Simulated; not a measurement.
Program: an electronic-structure code. Geometries: PBE0-D4/def2-TZVP. ΔE: electronic, gas phase. CCSD(T)/CBS is the MP2 limit (def2-TZVPP, def2-QZVPP) plus CCSD(T) − MP2 in def2-TZVPP, frozen cores. Functionals use def2-TZVPP. B3LYP here is the variant with VWN-RPA as its local correlation; programs differ in this. def2 core potentials past Kr. For Sb, Te outer-core shells are correlated without core-valence functions, which leaves a few kJ/mol of doubt a bond. Each species was taken in one conformer, which may not be the lowest.

Reaction (formal exchange of groups at a Te–C bond): `N=C([SiH3])[TeH]` + `[SbH3]` → `[SbH2][TeH]` + `N=C[SiH3]`

`N=C([SiH3])[TeH]`:

Z-matrix (Å, degrees):
```
Si
C 1 1.892
H 1 1.484 2 109.6
H 1 1.488 2 107.2 3 -120.0
H 1 1.484 2 109.6 3 120.1
Te 2 2.131 1 117.0 3 -60.0
N 2 1.264 1 126.8 3 120.0
H 6 1.660 2 92.6 1 0.0
H 7 1.022 2 111.8 1 -0.0
```

`[SbH3]`:

Cartesian coordinates in Å:
```
Sb -0.372 -0.060 -0.615
H 1.132 0.736 -0.475
H 0.198 -1.386 0.298
H -0.958 0.710 0.792
```

`[SbH2][TeH]`:

Z-matrix (Å, degrees):
```
Sb
Te 1 2.765
H 1 1.709 2 94.9
H 1 1.709 2 94.8 3 -91.4
H 2 1.657 1 94.2 3 45.9
```

`N=C[SiH3]`:

Cartesian coordinates in Å:
```
N -0.760 0.891 -1.249
C -0.612 -0.112 -0.485
Si 0.784 -0.121 0.787
H -1.550 0.764 -1.886
H -1.277 -0.989 -0.539
H 1.665 -1.292 0.529
H 0.198 -0.284 2.145
H 1.552 1.142 0.697
```

```csv
level,ΔE (kcal/mol),difference from CCSD(T)/CBS
r2SCAN-D4,-19.4,2.4
B3LYP-D4,-20.8,1.0
ωB97X-V,-21.4,0.4
ωB97M-V,-21.4,0.4
B2PLYP,-21.4,0.4
r2SCAN,-19.7,2.1
PBE0,-22.1,-0.3
B3LYP,-22.3,-0.5
HF/def2-TZVPP,-27.3,-5.5
MP2/def2-TZVPP,-19.8,2.0
SCS-MP2/def2-TZVPP,-20.4,1.4
MP2/def2-QZVPP,-21.2,0.6
SCS-MP2/def2-QZVPP,-21.8,0.0
HF/CBS(def2),-27.4,-5.6
MP2/CBS(def2),-22.2,-0.4
CCSD/CBS(def2),-23.1,-1.3
CCSD(T)/CBS,-21.8,0
```

Largest T1 diagnostic among the species: 0.014.

The D4 term adds +1.6 kcal/mol with B3LYP and +0.8 kcal/mol with PBE0; it sums over pairs of atoms, weighted by their polarisabilities, and B3LYP, whose exchange is more repulsive, gets the larger term. In def2-TZVPP, CCSD(T) changes the Hartree–Fock value by +7.8 kcal/mol (the triples alone add +1.3 kcal/mol) and MP2 changes it by +7.5 kcal/mol.

CCSD(T)/CBS has its own doubt, a few kJ/mol and more with outer-core shells, so smaller differences from it don't rank the levels.

Wall-clock times of runs on species here (4 to 9 atoms): PBE0-D4/def2-TZVPP single point (4 runs), 0.35 to 2.8 s each on 2 to 4 threads; r2SCAN-D4/def2-TZVPP single point (4 runs), 0.75 to 4.3 s each on 2 to 4 threads; B97M-V/def2-TZVPP single point (3 runs), 6 to 75 s each on 2 threads; CCSD(T)/def2-QZVPP single point, 8.5 s on 2 threads; PBE0-D4/def2-TZVP relaxation (4 runs), 1.9 to 38 s each on 2 to 4 threads; PBE0-D4/def2-TZVP vibrational analysis (3 runs), 3.5 to 52 s each on 2 threads. They ran on Arm Neoverse V1 or Arm Neoverse V2 (where recorded). Some hosts were shared with other jobs. The program was a development build.
